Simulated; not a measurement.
Au(CO)(SH) (CHAuOS), relaxed as a singlet with RKS PBE-D4/def2-TZVP, starting from the GFN2-xTB geometry. Force threshold 0.02 eV/Å.

In the def2 sets Au takes a core potential; there is no spin–orbit coupling. The relaxation made no stability test and no search for a lower SCF solution.

Start:

Cartesian coordinates in Å:
```
Au 0.028 -0.413 -0.183
C 1.667 -0.451 0.719
O 2.523 -0.099 1.376
S -1.976 -0.131 -1.160
H -2.242 1.093 -0.751
```

| step | energy (eV) | largest force component (eV/Å) | SCF passes |
| --- | --- | --- | --- |
| 1 | -17625.6858 | 1.526 | 20 |
| 2 | -17625.7508 | 0.551 | 23 |
| 3 | -17625.7687 | 0.510 | 21 |
| 4 | -17625.7899 | 0.333 | 22 |
| 5 | -17625.8142 | 0.793 | 28 |
| 6 (rejected) | -17625.8103 | 0.518 | 21 |
| 7 | -17625.8238 | 0.265 | 22 |
| 8 | -17625.8258 | 0.022 | 22 |
| 9 | -17625.8259 | 0.004 | 24 |

Force components are those of the run's own axes.

End:

Cartesian coordinates in Å:
```
Au -0.011 -0.232 -0.114
C 1.669 -0.301 0.796
O 2.673 -0.324 1.347
S -1.998 -0.199 -1.211
H -2.332 1.056 -0.818
```

By distances, no bond broke or formed. The bond that changes most is Au1–C2, from 1.87 to 1.91 Å (atoms count from 1).

No frequencies were taken in this run, so the end may be a saddle point.

Hardware: 4 threads of Arm Neoverse V2 on a shared host. Wall time 9 s.
